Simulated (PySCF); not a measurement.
In2(mu-F)2(Me)4 (C4H12F2In2), SMILES [CH3][In]([CH3])[F].[CH3][In]([CH3])[F] (of the two monomers; the molecule is their bridged dimer), neutral, multiplicity 1.

Geometry: PBE0-D3(BJ)/def2-SVP. The isomer is the one that the SMILES or the coordinates give; other isomers of the formula were not compared. The def2 effective core potentials stand for the cores of In; spin–orbit coupling is left out.

The numbers are results of PBE0-D3(BJ)/def2-SVP in PySCF 2.14.0, not measurements.

Frequencies are harmonic and unscaled.

A small imaginary wavenumber (i) marks a very flat motion, where grid noise or a shallow saddle decides the sign.

```
mode  ν (cm⁻¹)  IR (km/mol)  moving atoms (share of kinetic energy)
----  --------  -----------  --------------------------------------
1           1i          0.0                                  H 97 %
2           14          0.2                   H 59 %, C 32 %, F 9 %
3           29          0.3                          H 64 %, C 28 %
4           38          0.0                                 H 100 %
5           44          0.0                                 H 100 %
6           62          0.0                          C 70 %, H 30 %
7           91          0.0                 C 49 %, In 28 %, H 22 %
8           96          0.0                  C 63 %, H 26 %, In 9 %
9          110          9.6                 C 55 %, H 29 %, In 15 %
10         117          1.1                 C 53 %, H 29 %, In 14 %
11         117          0.0                 C 44 %, In 30 %, H 26 %
12         140          0.0                          F 80 %, C 13 %
13         162          0.0                                 In 78 %
14         185         32.3          F 71 %, C 11 %, In 10 %, H 8 %
15         352          0.0                                  F 93 %
16         354         47.4                         F 85 %, In 14 %
17         402          0.0                         F 90 %, In 10 %
18         415        265.9                         F 85 %, In 13 %
19         490          1.2                          C 78 %, H 19 %
20         491          0.0                          C 79 %, H 19 %
21         544          0.0                 C 62 %, In 19 %, H 18 %
22         548         69.3                 C 62 %, In 20 %, H 18 %
23         681          0.0                          H 86 %, C 14 %
24         684          0.0                          H 85 %, C 14 %
25         697          0.1                          H 85 %, C 15 %
26         709         29.0                          H 84 %, C 15 %
27         734          0.0                          H 81 %, C 17 %
28         740        170.2                          H 82 %, C 17 %
29         744        115.1                          H 80 %, C 18 %
30         753          0.0                          H 81 %, C 17 %
31        1183          0.0                          H 80 %, C 20 %
32        1185          4.6                          H 83 %, C 17 %
33        1187          4.6                          H 81 %, C 19 %
34        1188          0.1                          H 83 %, C 17 %
35        1428          0.1                                  H 95 %
36        1428          0.1                                  H 95 %
37        1429          0.0                                  H 95 %
38        1431          3.2                                  H 95 %
39        1432          3.6                                  H 95 %
40        1433         13.2                                  H 95 %
41        1434          0.5                                  H 95 %
42        1438          0.0                                  H 95 %
43        3070          2.9                                  H 97 %
44        3070         19.2                                  H 97 %
45        3071          1.0                                  H 97 %
46        3071          1.1                                  H 97 %
47        3186          0.4                           H 91 %, C 9 %
48        3187          0.7                           H 91 %, C 9 %
49        3187          0.4                          H 90 %, C 10 %
50        3187          4.9                          H 90 %, C 10 %
51        3193          6.3                          H 90 %, C 10 %
52        3193          0.7                          H 90 %, C 10 %
53        3194          7.9                          H 90 %, C 10 %
54        3194          0.4                          H 90 %, C 10 %
```
